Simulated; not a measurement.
Results of a calculation; reference values are marked as such.
Neutral astatine inside a hard spherical wall (all orbitals vanish at R), configuration held at [Hg] 6p5 and not refilled when levels cross. Code: a radial shooting solver on a logarithmic mesh with Libxc functionals. Model: scalar-relativistic Kohn-Sham, LDA (Slater exchange, VWN5 correlation), spin-polarised, spherical densities, point nucleus; open shells are filled with parallel spins first (spin-orbit coupling, left out, can overturn this in heavy ions). Eigenvalues in eV for spin up, with the zero of energy where the potential of the charges vanishes at infinity; a dash marks a level that is unbound or too diffuse for the functional's potential to be trusted. A positive occupied level is held by the wall or, in an anion where self-interaction has pushed it up, behind a barrier. The pressure on the wall is -dE/dV.

R (bohr)  E (hartree)  kinetic (hartree)    e(5p)    e(5d)    e(6s)   e(6p)  e(7s, empty)  e(6d, empty)  pressure (GPa)
free      -22855.9965          26122.911  -116.93  -39.789  -19.872  -7.072        -0.766             -               0
12        -22855.9965          26122.911  -116.92  -39.788  -19.871  -7.071        -0.634         1.317        0.000159
10        -22855.9964          26122.913  -116.92  -39.778  -19.863  -7.063        -0.380         1.679         0.00393
8         -22855.9945          26122.931  -116.81  -39.675  -19.773  -6.979         0.498         2.494           0.102
7         -22855.9884          26122.982  -116.57  -39.443  -19.574  -6.787         1.673         3.368           0.541
6         -22855.9636          26123.154  -115.91  -38.791  -19.033  -6.229         4.236         5.057            3.00
5         -22855.8605          26123.760  -114.12  -37.067  -17.625  -4.628        10.341         8.719            18.3
4         -22855.3973          26126.066  -109.48  -32.653  -13.839   0.214        26.626        17.899             135
3.5       -22854.6751          26129.309  -104.79  -28.270   -9.561   5.997        44.548        27.831             411
3         -22852.9052          26136.757  -96.766  -20.834   -1.005  17.651        77.929        46.410            1430
2         -22832.3041          26214.189  -50.820   25.237   74.165  114.26        302.58        175.10           32800

Timing: 11 timed runs behind this took 0.32 to 0.46 s of wall time each (median 0.38 s), on one thread (processor not recorded).
